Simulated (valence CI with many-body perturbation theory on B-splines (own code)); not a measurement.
Ladder of approximations for Fl11+

Computed by valence CI with perturbative core correlation (CI+MBPT): three valence electrons over a frozen Dirac-Fock core [Rn] 5f14, radial functions for each j: 9 s, 9 p, 10 d, 8 f, 5 g, 3 h, 1 i, with the one-electron correlation potential Σ1 (screened to all orders), the two-electron term Σ2, the three-electron term Σ3, Breit, model QED; selected single and double excitations, second order for the rest, scaled by the run's own slope (own B-spline code, finite nucleus).

No measured spectrum was set against this ion. As an estimate, terms of the open shell hold to 2 to 4 % of their energy, and close levels can change places. Core correlation moves these levels by up to 14000 cm⁻¹, and in measured spectra 5 to 20 % of such shifts remained as error; rates that hang on mixing are uncertain with them. The list stops below the first excitations out of the core. The start configuration was taken from a lighter ion of the sequence.

Each rung adds one term. CI alone is the Dirac-Coulomb CI over the frozen core; QED comes last and gives the full result, which names the levels. Energies are above (6d3/2^3) J=3/2 on the same rung, in eV.

Levels are named by their leading jj configuration (3d3/2^4 stands for four electrons in 3d with j = 3/2), which in mixed levels can hold well under half, so a name can repeat and another be missing. Letters in brackets count levels of one name in rising energy.

```
                    Level  CI alone
(6d3/2^2 6d5/2) J=5/2 [a]     4.832
    (6d3/2^2 6d5/2) J=3/2     5.601
    (6d3/2^2 6d5/2) J=7/2     6.142
    (6d3/2^2 6d5/2) J=1/2     6.235
    (6d3/2^2 6d5/2) J=9/2     6.300
(6d3/2^2 6d5/2) J=5/2 [b]     9.026
(6d3/2 6d5/2^2) J=7/2 [a]    10.871
    (6d3/2 6d5/2^2) J=9/2    11.477
(6d3/2 6d5/2^2) J=3/2 [a]    11.934
    (6d3/2 6d5/2^2) J=1/2    12.117
(6d3/2 6d5/2^2) J=5/2 [a]    12.786
   (6d3/2 6d5/2^2) J=11/2    12.800
(6d3/2 6d5/2^2) J=5/2 [b]    13.518
(6d3/2 6d5/2^2) J=7/2 [b]    13.824
(6d3/2 6d5/2^2) J=3/2 [b]    15.807
          (6d5/2^3) J=9/2    17.393
```

Task: What do these energies become with core correlation, Breit and QED?

Result: (6d3/2^2 6d5/2) J=5/2 [a] 5.160 (+0.3287); (6d3/2^2 6d5/2) J=3/2 5.914 (+0.3131); (6d3/2^2 6d5/2) J=7/2 6.471 (+0.3292); (6d3/2^2 6d5/2) J=1/2 6.544 (+0.3098); (6d3/2^2 6d5/2) J=9/2 6.604 (+0.3041); (6d3/2^2 6d5/2) J=5/2 [b] 9.352 (+0.3260); (6d3/2 6d5/2^2) J=7/2 [a] 11.558 (+0.6874); (6d3/2 6d5/2^2) J=9/2 12.148 (+0.6713); (6d3/2 6d5/2^2) J=3/2 [a] 12.670 (+0.7363); (6d3/2 6d5/2^2) J=1/2 12.858 (+0.7406); (6d3/2 6d5/2^2) J=5/2 [a] 13.357 (+0.5711); (6d3/2 6d5/2^2) J=11/2 13.424 (+0.6241); (6d3/2 6d5/2^2) J=5/2 [b] 14.223 (+0.7051); (6d3/2 6d5/2^2) J=7/2 [b] 14.444 (+0.6202); (6d3/2 6d5/2^2) J=3/2 [b] 16.691 (+0.8836); (6d5/2^3) J=9/2 18.464 (+1.072).

Task: How does the ionisation energy move along the ladder, and which term matters most?

Result: CI alone 175.63, + Σ1 177.71, + Σ2 178.54, + Σ3 178.54, + Breit 178.43, + QED 178.47 eV. The largest step is Σ1, 2.08 eV.

Timing: the run behind this needed 2.2 min (wall time) on one thread of Intel Xeon at 2.3 GHz. The host was shared with other jobs.
